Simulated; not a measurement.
Family: H-ended zinc-blende SiC [110] rods of face-fused cages. Isolated molecules, 0 K electronic values unless said otherwise. Each species was relaxed from one start; no search for lower structures was made at this level. All members: neutral, multiplicity 1. Level: PBE-D3(BJ)/def2-SVP.  The removal energy is E(N − 1 electrons) − E(N electrons) at the parent's geometry; ε(HOMO) is measured against the vacuum level.

| species | −ε(HOMO) (eV) | vertical ionisation energy (Delta-SCF) (eV) |
|---|---|---|
| C23Si23H52 rod of 10 cages | 5.69 | 6.97 |
| C19Si19H44 rod of 8 cages | 5.77 | 7.16 |
| C15Si15H36 rod of 6 cages | 5.89 | withheld |
| C11Si11H28 rod of 4 cages | 6.08 | 7.77 |
| C7Si7H20 rod of 2 cages | 6.37 | 8.35 |

Fit vertical ionisation energy (Delta-SCF) = a + b·x to the 4 complete rows by least squares, with x = −ε(HOMO) in eV. Give a, b and the rms residual, and predict the withheld value.

Means of the 4 rows: x̄ = 5.9775, ȳ = 7.5625 eV. Σ(x − x̄)² = 0.29028 and Σ(x − x̄)(y − ȳ) = 0.58422, so b = 2.013 and a = ȳ − b·x̄ = -4.470 eV. The rms residual is 0.010 eV. At x = 5.89 the line gives 7.39 eV. The run for C15Si15H36 rod of 6 cages gave 7.40 eV, so the line is off by 0.01 eV, within twice the rms residual.

Codes: unnamed code.
